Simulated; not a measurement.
Reactions of CH₄F₂OSi (`C[Si](O)(F)F`).

Gas-phase electronic energies from the program, PBE0-D4/def2-TZVP geometries. CCSD(T)/CBS is the MP2 limit (def2-TZVPP, def2-QZVPP) plus CCSD(T) − MP2 in def2-TZVPP, frozen cores. This one scheme is used for every species, atoms too. Functionals use def2-TZVPP. B3LYP here is the variant with VWN-RPA as its local correlation; programs differ in this. Open shells (•) are unrestricted, without spin–orbit coupling. Spin–orbit coupling would lower the free atoms: a little for F. One conformer a species, not always the lowest.

```tsv
reaction	r2SCAN-D4 (kJ/mol)	MP2/CBS(def2) (kJ/mol)	B2PLYP (kJ/mol)	B3LYP-D4 (kJ/mol)
`C[Si](O)(F)F` + CH₃OH → `CO[Si](C)(O)F` + H–F	47	39	48	43
`C[Si](O)(F)F` → `[CH3]`• + `O[Si](F)F`•	410	450	423	421
`C[Si](O)(F)F` → `[OH]`• + `C[Si](F)F`•	572	629	582	572
`C[Si](O)(F)F` + `BN` → `BN[Si](C)(O)F` + H–F	108	97	110	104
`C[Si](O)(F)F` + `F[C](F)F`• → `[CH2][Si](O)(F)F`• + trifluoromethane	-7	-13	-12	-9
`C[Si](O)(F)F` → `[CH2]` (triplet) + `O[SiH](F)F`	475	504	482	486
`C[Si](O)(F)F` + HCl → `C[Si](O)(F)Cl` + H–F	52	44	57	53
`C[Si](O)(F)F` + F• → `[CH2][Si](O)(F)F`• + H–F	-135	-153	-127	-126
`C[Si](O)(F)F` → fluoromethane + `O[Si]F`	424	433	397	391
`C[Si](O)(F)F` + H₂O → `C[Si](O)(O)F` + H–F	46	43	47	45
```

Task: Give the CCSD(T)/CBS values in the same order. (Best estimate.)

Result: The calculation gave: 41, 443, 602, 99, -18, 492, 50, -135, 412, 45 kJ/mol.

Largest T1 diagnostic: 0.015, for `O[Si]F`.

Wall times of runs on species here (2 to 13 atoms): PBE0-D4/def2-TZVPP single point (21 runs), 0.15 to 6.5 s each on 2 to 4 threads, plus one NVIDIA H100 GPU for 2 of the runs; PBE0-D4/def2-TZVP vibrational analysis (19 runs), 0.8 s to 1.8 min each on 2 to 4 threads, plus one NVIDIA H100 GPU for one of the runs. They ran on various AMD EPYC and Arm Neoverse processors (where recorded). Some hosts and some GPUs were shared with other jobs. The program was a development build.
